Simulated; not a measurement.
A nudged elastic band was laid between two geometries of ClH + ClH5OW (10 atoms, charge 0, multiplicity 1).

Level of theory: RKS CAM-B3LYP-D4/def2-SVP.

```yaml
movable_images: 5
climbing_image: yes
spring: 5.0 eV/Å²
optimiser: quadratic models (default)
start_path: through a guess of the saddle point
force_threshold: 0.05 eV/Å
iteration_limit: 60
end_points: relaxed
```

Initial state:

```xyz
10
Properties=species:S:1:pos:R:3
W -0.163 -0.421 -0.164
H -0.182 -0.121 1.490
H 1.290 -0.807 0.586
H 0.768 0.835 0.411
Cl -2.250 -1.227 0.368
H 0.607 -1.844 -0.634
O -0.027 0.610 -1.711
H 0.220 1.535 -1.841
Cl -1.815 2.509 0.588
H -1.281 2.087 1.684
```

Final state:

```xyz
10
Properties=species:S:1:pos:R:3
W -0.413 0.503 -0.612
H -0.851 -0.602 3.659
H 1.148 0.823 -0.018
H 0.613 1.787 -0.990
Cl -2.584 -0.406 -0.810
H 0.234 -0.604 0.449
O 0.272 -0.226 -2.135
H 0.829 -0.188 -2.922
Cl -1.109 2.045 0.918
H -0.972 0.024 3.238
```

(1) Which bonds break or form, and what moves?

(2) What energy profile does the band end with?

(3) What is the geometry of the highest image?

(4) What are the harmonic wavenumbers there?

The band took 38 iterations and roughly 29 core-minutes.

Answers

(1) Bonds broken: W1–H2, Cl9–H10. Bonds formed: W1–Cl9, H2–H10. ClH + ClH5OW becomes Cl2H4OW + H2.

(2) It converged. The highest image is number 2 of 0 to 6, 42.1 kJ/mol above the first end and 94.2 kJ/mol above the last; the last end lies 52.1 kJ/mol below the first. A vibrational analysis at the climbing image gives one clearly imaginary mode, 653i cm⁻¹: a first-order saddle point. The orbitals stay closed-shell, which can raise the energy where a bond breaks towards radicals; this wasn't checked here.

| image | path coordinate (Å) | energy (kJ/mol) | W1–H2 (Å) | Cl9–H10 (Å) | W1–Cl9 (Å) |
| --- | --- | --- | --- | --- | --- |
| 0 | 0.00 | 0.0 | 1.68 | 1.29 | 3.45 |
| 1 | 0.78 | 7.5 | 1.70 | 1.31 | 3.10 |
| 2 | 1.55 | 42.1 | 1.81 | 1.59 | 2.67 |
| 3 | 3.07 | -8.0 | 2.14 | 2.61 | 2.40 |
| 4 | 4.59 | -12.2 | 2.56 | 2.65 | 2.36 |
| 5 | 6.11 | -42.8 | 3.51 | 2.85 | 2.29 |
| 6 | 7.63 | -52.1 | 4.43 | 3.08 | 2.28 |

(3) 
```xyz
10
Properties=species:S:1:pos:R:3
W -0.312 -0.056 -0.088
H -0.355 0.328 1.676
H 1.032 -0.755 0.618
H 0.854 1.013 0.461
Cl -2.254 -1.141 0.600
H 0.141 -1.614 -0.550
O 0.150 0.631 -1.733
H 0.504 1.448 -2.106
Cl -1.678 2.168 0.476
H -0.916 1.136 1.423
```

(4) 653i, 119, 137, 165, 293, 366, 442, 468, 518, 546, 635, 712, 804, 919, 956, 1014, 1130, 1223, 1557, 1887, 2104, 2105, 2164, 3884 cm⁻¹.

Time of the run: 7.7 min on 4 threads of Arm Neoverse V2, on a shared host, peak memory 0.36 GiB.
